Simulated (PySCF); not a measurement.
PySCF input file for Si(H)(OMe) (CH4OSi), SMILES CO[SiH] (connectivity only; charge and spin as stated), neutral, multiplicity 1, PBE0/def2-TZVPD. Coordinates come from a r2SCAN-D4/def2-TZVP optimisation.

```python
import numpy as np
from pyscf import gto, scf, dft, lo
from pyscf.data import radii
from pyscf.prop.polarizability import rks as pol

mol = gto.M(
    atom='''
    Si   -0.02586337   -1.20918718    0.00000000
    H    -1.54388476   -0.88264890    0.00000000
    O     0.51996772    0.33939237   -0.00000000
    C    -0.19303969    1.57030928   -0.00000000
    H     0.08890223    2.14049440    0.88782805
    H     0.08890223    2.14049441   -0.88782804
    H    -1.27333615    1.39328594   -0.00000000
    ''',
    basis='def2-TZVPD',
    charge=0,
    spin=0,
    symmetry=True,
    max_memory=1600,
    verbose=4,
)
mf = dft.RKS(mol, xc='pbe0').density_fit(auxbasis='def2-universal-jkfit')
mf.grids.level = 3
mf.conv_tol = 1e-10
mf.max_cycle = 100
mf.kernel()
mf.analyze()

# [left out here: the lines that compute and print the populations, bond orders and multipoles]
```

Program output:

```
[...]
MO #61 (A' #42), energy= 0.540352652955247 occ= 0
MO #62 (A' #43), energy= 0.559151999704012 occ= 0
MO #63 (A" #20), energy= 0.587096994753674 occ= 0
MO #64 (A' #44), energy= 0.58864098802852 occ= 0
MO #65 (A' #45), energy= 0.609165787132541 occ= 0
MO #66 (A' #46), energy= 0.660392369704635 occ= 0
MO #67 (A' #47), energy= 0.668434472747242 occ= 0
MO #68 (A" #21), energy= 0.676226306261626 occ= 0
MO #69 (A' #48), energy= 0.693924081988341 occ= 0
MO #70 (A" #22), energy= 0.714765266832796 occ= 0
MO #71 (A' #49), energy= 0.719102953762669 occ= 0
MO #72 (A' #50), energy= 0.761880689971106 occ= 0
MO #73 (A' #51), energy= 0.83062780452827 occ= 0
MO #74 (A" #23), energy= 0.895317134892395 occ= 0
MO #75 (A' #52), energy= 0.914313830796585 occ= 0
MO #76 (A' #53), energy= 0.935277608946349 occ= 0
MO #77 (A" #24), energy= 1.00840675282898 occ= 0
MO #78 (A" #25), energy= 1.02961410280766 occ= 0
MO #79 (A' #54), energy= 1.0376395339248 occ= 0
MO #80 (A" #26), energy= 1.05442066732417 occ= 0
MO #81 (A' #55), energy= 1.07255248127261 occ= 0
MO #82 (A" #27), energy= 1.08396633289222 occ= 0
MO #83 (A' #56), energy= 1.09138546562719 occ= 0
MO #84 (A" #28), energy= 1.12216581173801 occ= 0
MO #85 (A' #57), energy= 1.15201518718173 occ= 0
MO #86 (A' #58), energy= 1.16770910263765 occ= 0
MO #87 (A" #29), energy= 1.18615892442007 occ= 0
MO #88 (A' #59), energy= 1.20953482135657 occ= 0
MO #89 (A' #60), energy= 1.21683190438664 occ= 0
MO #90 (A' #61), energy= 1.25203674329866 occ= 0
MO #91 (A" #30), energy= 1.25538769019656 occ= 0
MO #92 (A' #62), energy= 1.30448988086869 occ= 0
MO #93 (A' #63), energy= 1.4237477539835 occ= 0
MO #94 (A' #64), energy= 1.45072879465267 occ= 0
MO #95 (A" #31), energy= 1.53769757496759 occ= 0
MO #96 (A' #65), energy= 1.59000187629409 occ= 0
MO #97 (A" #32), energy= 1.60456510917472 occ= 0
MO #98 (A' #66), energy= 1.70664260052814 occ= 0
MO #99 (A" #33), energy= 1.71901219105256 occ= 0
MO #100 (A' #67), energy= 1.74400137217797 occ= 0
MO #101 (A" #34), energy= 1.77338307495011 occ= 0
MO #102 (A' #68), energy= 1.8179127194201 occ= 0
MO #103 (A' #69), energy= 1.84393912404405 occ= 0
MO #104 (A" #35), energy= 1.8990203661021 occ= 0
MO #105 (A" #36), energy= 1.97431157371275 occ= 0
MO #106 (A' #70), energy= 1.98363046090734 occ= 0
MO #107 (A' #71), energy= 2.00521681368268 occ= 0
MO #108 (A' #72), energy= 2.1190984192408 occ= 0
MO #109 (A" #37), energy= 2.14529627343612 occ= 0
MO #110 (A' #73), energy= 2.18702977726585 occ= 0
MO #111 (A' #74), energy= 2.26405380731885 occ= 0
MO #112 (A' #75), energy= 2.31546990900831 occ= 0
MO #113 (A" #38), energy= 2.45217205564409 occ= 0
MO #114 (A' #76), energy= 2.46319906899416 occ= 0
MO #115 (A' #77), energy= 2.50036379206418 occ= 0
MO #116 (A' #78), energy= 2.56579148435365 occ= 0
MO #117 (A" #39), energy= 2.5831626889609 occ= 0
MO #118 (A' #79), energy= 2.62127664418416 occ= 0
MO #119 (A" #40), energy= 2.64511784349202 occ= 0
MO #120 (A' #80), energy= 2.73808393686117 occ= 0
MO #121 (A' #81), energy= 2.83875733796982 occ= 0
MO #122 (A' #82), energy= 2.92255940871821 occ= 0
MO #123 (A" #41), energy= 2.98519712308073 occ= 0
MO #124 (A' #83), energy= 3.11081028562436 occ= 0
MO #125 (A" #42), energy= 3.22978150566245 occ= 0
MO #126 (A' #84), energy= 3.28622767119034 occ= 0
MO #127 (A' #85), energy= 3.33491409224447 occ= 0
MO #128 (A" #43), energy= 3.35363738748571 occ= 0
MO #129 (A" #44), energy= 3.40238954887342 occ= 0
MO #130 (A' #86), energy= 3.50406540122209 occ= 0
MO #131 (A' #87), energy= 3.57934610967248 occ= 0
MO #132 (A' #88), energy= 3.602621266455 occ= 0
MO #133 (A" #45), energy= 3.65426160561644 occ= 0
MO #134 (A' #89), energy= 3.71125393558675 occ= 0
MO #135 (A" #46), energy= 4.32444404149212 occ= 0
MO #136 (A' #90), energy= 4.32977311401518 occ= 0
MO #137 (A' #91), energy= 4.4758157568125 occ= 0
MO #138 (A' #92), energy= 4.64632606526121 occ= 0
MO #139 (A" #47), energy= 5.19681378026012 occ= 0
MO #140 (A' #93), energy= 5.22320314834315 occ= 0
MO #141 (A' #94), energy= 5.36911476899132 occ= 0
MO #142 (A" #48), energy= 5.38222327876476 occ= 0
MO #143 (A" #49), energy= 5.76970404134635 occ= 0
MO #144 (A' #95), energy= 5.80260813598917 occ= 0
MO #145 (A' #96), energy= 6.08007329215288 occ= 0
MO #146 (A" #50), energy= 6.21097868912817 occ= 0
MO #147 (A' #97), energy= 6.37132148373428 occ= 0
MO #148 (A" #51), energy= 6.54292585781376 occ= 0
MO #149 (A' #98), energy= 6.61382318844768 occ= 0
MO #150 (A' #99), energy= 6.67939143061791 occ= 0
MO #151 (A" #52), energy= 6.80749014712161 occ= 0
MO #152 (A' #100), energy= 7.04870720529603 occ= 0
MO #153 (A' #101), energy= 7.27698014198518 occ= 0
MO #154 (A' #102), energy= 11.0103367482612 occ= 0
MO #155 (A' #103), energy= 22.5130303309142 occ= 0
MO #156 (A' #104), energy= 44.1206334607248 occ= 0
 ** Mulliken pop on meta-lowdin orthogonal AOs  **
 ** Mulliken pop  **
pop of  0 Si 1s           1.99999
pop of  0 Si 2s           1.99972
pop of  0 Si 3s           1.64153
pop of  0 Si 4s           0.00600
pop of  0 Si 5s           0.00063
pop of  0 Si 6s           0.00026
pop of  0 Si 2px          1.99989
pop of  0 Si 2py          1.99989
pop of  0 Si 2pz          1.99984
pop of  0 Si 3px          0.83506
pop of  0 Si 3py          0.76575
pop of  0 Si 3pz          0.22140
pop of  0 Si 4px          0.00655
pop of  0 Si 4py          0.00471
pop of  0 Si 4pz          0.00189
pop of  0 Si 5px          0.00091
pop of  0 Si 5py          0.00168
pop of  0 Si 5pz          0.00006
pop of  0 Si 6px          0.00005
pop of  0 Si 6py          0.00014
pop of  0 Si 6pz          0.00001
pop of  0 Si 3dxy         0.00597
pop of  0 Si 3dyz         0.01189
pop of  0 Si 3dz^2        0.01161
pop of  0 Si 3dxz         0.00086
pop of  0 Si 3dx2-y2      0.01298
pop of  0 Si 4dxy         0.00090
pop of  0 Si 4dyz         0.00069
pop of  0 Si 4dz^2        0.00017
pop of  0 Si 4dxz         0.00008
pop of  0 Si 4dx2-y2      0.00141
pop of  0 Si 5dxy         0.00067
pop of  0 Si 5dyz         0.00011
pop of  0 Si 5dz^2        0.00036
pop of  0 Si 5dxz         0.00004
pop of  0 Si 5dx2-y2      0.00111
pop of  0 Si 4f-3         0.00015
pop of  0 Si 4f-2         0.00008
pop of  0 Si 4f-1         0.00015
pop of  0 Si 4f+0         0.00023
pop of  0 Si 4f+1         0.00019
pop of  0 Si 4f+2         0.00026
pop of  0 Si 4f+3         0.00026
pop of  1 H 1s            1.14185
pop of  1 H 2s            0.00219
pop of  1 H 3s            0.00141
pop of  1 H 2px           0.00223
pop of  1 H 2py           0.00029
pop of  1 H 2pz           0.00002
pop of  1 H 3px           0.00183
pop of  1 H 3py           0.00058
pop of  1 H 3pz           0.00011
pop of  2 O 1s            1.99996
pop of  2 O 2s            1.61322
pop of  2 O 3s            0.00211
pop of  2 O 4s            0.00170
pop of  2 O 5s            0.00119
pop of  2 O 6s            0.00043
pop of  2 O 2px           1.76595
pop of  2 O 2py           1.39252
pop of  2 O 2pz           1.73361
pop of  2 O 3px           0.00381
pop of  2 O 3py           0.00207
pop of  2 O 3pz           0.00307
pop of  2 O 4px           0.00129
pop of  2 O 4py           0.00146
pop of  2 O 4pz           0.00174
pop of  2 O 5px           0.00110
pop of  2 O 5py           0.00072
pop of  2 O 5pz           0.00102
pop of  2 O 3dxy          0.00326
pop of  2 O 3dyz          0.00080
pop of  2 O 3dz^2         0.00184
pop of  2 O 3dxz          0.00161
pop of  2 O 3dx2-y2       0.00168
pop of  2 O 4dxy          0.00063
pop of  2 O 4dyz          0.00038
pop of  2 O 4dz^2         0.00083
pop of  2 O 4dxz          0.00023
pop of  2 O 4dx2-y2       0.00020
pop of  2 O 5dxy          0.00025
pop of  2 O 5dyz          0.00013
pop of  2 O 5dz^2         0.00069
pop of  2 O 5dxz          0.00002
pop of  2 O 5dx2-y2       0.00027
pop of  2 O 4f-3          0.00020
pop of  2 O 4f-2          0.00000
pop of  2 O 4f-1          0.00023
pop of  2 O 4f+0          0.00014
pop of  2 O 4f+1          0.00007
pop of  2 O 4f+2          0.00011
pop of  2 O 4f+3          0.00039
pop of  3 C 1s            1.99991
pop of  3 C 2s            1.02894
pop of  3 C 3s            0.00295
pop of  3 C 4s            0.00091
pop of  3 C 5s            0.00024
pop of  3 C 6s            0.00020
pop of  3 C 2px           1.05335
pop of  3 C 2py           0.87105
pop of  3 C 2pz           1.15091
pop of  3 C 3px           0.00306
pop of  3 C 3py           0.00242
pop of  3 C 3pz           0.00236
pop of  3 C 4px           0.00025
pop of  3 C 4py           0.00078
pop of  3 C 4pz           0.00019
pop of  3 C 3dxy          0.00205
pop of  3 C 3dyz          0.00303
pop of  3 C 3dz^2         0.00152
pop of  3 C 3dxz          0.00085
pop of  3 C 3dx2-y2       0.00273
pop of  3 C 4dxy          0.00022
pop of  3 C 4dyz          0.00010
pop of  3 C 4dz^2         0.00029
pop of  3 C 4dxz          0.00028
pop of  3 C 4dx2-y2       0.00024
pop of  3 C 5dxy          0.00021
pop of  3 C 5dyz          0.00015
pop of  3 C 5dz^2         0.00020
pop of  3 C 5dxz          0.00019
pop of  3 C 5dx2-y2       0.00028
pop of  3 C 4f-3          0.00007
pop of  3 C 4f-2          0.00001
pop of  3 C 4f-1          0.00104
pop of  3 C 4f+0          0.00001
pop of  3 C 4f+1          0.00033
pop of  3 C 4f+2          0.00008
pop of  3 C 4f+3          0.00067
pop of  4 H 1s            0.86563
pop of  4 H 2s            0.00444
pop of  4 H 3s            0.00250
pop of  4 H 2px           0.00038
pop of  4 H 2py           0.00069
pop of  4 H 2pz           0.00072
pop of  4 H 3px           0.00068
pop of  4 H 3py           0.00070
pop of  4 H 3pz           0.00036
pop of  5 H 1s            0.86563
pop of  5 H 2s            0.00444
pop of  5 H 3s            0.00250
pop of  5 H 2px           0.00038
pop of  5 H 2py           0.00069
pop of  5 H 2pz           0.00072
pop of  5 H 3px           0.00068
pop of  5 H 3py           0.00070
pop of  5 H 3pz           0.00036
pop of  6 H 1s            0.87908
pop of  6 H 2s            0.00360
pop of  6 H 3s            0.00246
pop of  6 H 2px           0.00111
pop of  6 H 2py           0.00030
pop of  6 H 2pz           0.00015
pop of  6 H 3px           0.00023
pop of  6 H 3py           0.00064
pop of  6 H 3pz           0.00058
 [note: PySCF takes these on meta-Lowdin orbitals]
 ** Mulliken atomic charges  **
charge of    0Si =      0.46387
charge of    1H =     -0.15051
charge of    2O =     -0.54094
charge of    3C =     -0.13205
charge of    4H =      0.12389
charge of    5H =      0.12389
charge of    6H =      0.11185
Dipole moment(X, Y, Z, Debye): -0.88556,  1.45027,  0.00000
Mulliken charges [ 0.051  -0.0421 -0.199  -0.391   0.1734  0.1734  0.2343] spin [0. 0. 0. 0. 0. 0. 0.]
lowdin charges [ 0.672  -0.1555 -0.5564 -0.1867  0.0843  0.0843  0.0581] spin [0. 0. 0. 0. 0. 0. 0.]
meta_lowdin charges [ 0.4639 -0.1505 -0.5409 -0.132   0.1239  0.1239  0.1119] spin [0. 0. 0. 0. 0. 0. 0.]
IAO charges [ 0.5266 -0.179  -0.5833 -0.2168  0.156   0.156   0.1405] spin [0. 0. 0. 0. 0. 0. 0.]
bond order Si1-H2: Mayer 0.914, Wiberg (Lowdin) 1.023
bond order Si1-O3: Mayer 1.158, Wiberg (Lowdin) 2.163
bond order H2-O3: Mayer 0.022, Wiberg (Lowdin) 0.280
bond order Si1-C4: Mayer 0.080, Wiberg (Lowdin) 0.325
bond order O3-C4: Mayer 0.793, Wiberg (Lowdin) 1.900
bond order O3-H5: Mayer 0.028, Wiberg (Lowdin) 0.185
bond order C4-H5: Mayer 0.971, Wiberg (Lowdin) 0.865
bond order O3-H6: Mayer 0.028, Wiberg (Lowdin) 0.185
bond order C4-H6: Mayer 0.971, Wiberg (Lowdin) 0.865
bond order H5-H6: Mayer 0.012, Wiberg (Lowdin) 0.111
bond order O3-H7: Mayer 0.013, Wiberg (Lowdin) 0.182
bond order C4-H7: Mayer 0.943, Wiberg (Lowdin) 0.852
bond order H5-H7: Mayer 0.033, Wiberg (Lowdin) 0.108
bond order H6-H7: Mayer 0.033, Wiberg (Lowdin) 0.108
dipole / D [-0.8856  1.4503  0.    ] traceless quadrupole (Buckingham) / D A [[-3.965   0.9711  0.    ]
 [ 0.9711  0.7833  0.    ]
 [ 0.      0.      3.1817]]
ESP charges [ 3.040e-02 -2.500e-02 -2.393e-01  1.861e-01  2.380e-02  2.380e-02
  1.000e-04]
Isotropic polarizability 50.757633826
Polarizability anisotropy 14.4502903826
 [note: in bohr^3; PySCF takes this from the diagonal elements only, leaving out the xy element (-1.97 in this frame), so the rotation-invariant anisotropy is slightly larger]
```

Self-consistency was reached.

Cost: about 18 core-seconds (a rough figure).
